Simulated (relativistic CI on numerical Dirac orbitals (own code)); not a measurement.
Method of calculation: Dirac-Coulomb-Breit CI, separate exchange-only KLI orbitals for each configuration, model QED (radiative potential, 1s self-energy scaled to tabulated hydrogen-like ionisation energies), unscaled Slater integrals (own radial code, finite nucleus).

Configuration list (outside the closed core 1s2): 2s, 2p, 3s, 3p, 3d, 4s, 4p, 4d, 4f, 5s, 5p, 5d, 5f, 5g, 6s, 6p, 6d. Levels of other configurations are missing.

At this charge energies of transitions that change n are usually good to better than 1 %, and those within a shell (Δn = 0) to a few per cent.

Outline of the computed level scheme of Ds CVIII. Lowest level of each configuration: 2s ²S1/2 at 0.0 eV; 2p ²P°1/2 at 314.4 eV; 3s ²S1/2 at 30367.8 eV; 3p ²P°1/2 at 30437.4 eV; 3d ²D3/2 at 33603.4 eV; 4s ²S1/2 at 40455.3 eV; 4p ²P°1/2 at 40481.0 eV; 4d ²D3/2 at 41790.3 eV; 4f ²F°5/2 at 42081.6 eV.

Some strong electric-dipole decays among the lowest 15 levels: 3d ²D3/2 → 2p ²P°1/2 (9.3e+15 s⁻¹); 3d ²D5/2 → 2p ²P°3/2 (8.6e+15 s⁻¹); 3p ²P°1/2 → 2s ²S1/2 (5.5e+15 s⁻¹); 4d ²D3/2 → 2p ²P°1/2 (3.7e+15 s⁻¹); 4d ²D5/2 → 2p ²P°3/2 (2.8e+15 s⁻¹); 3s ²S1/2 → 2p ²P°3/2 (2.1e+15 s⁻¹); 4p ²P°1/2 → 2s ²S1/2 (2.1e+15 s⁻¹); 4f ²F°5/2 → 3d ²D3/2 (1.9e+15 s⁻¹).

Timing: the run behind this took 1 s of wall time on one thread (processor not recorded).
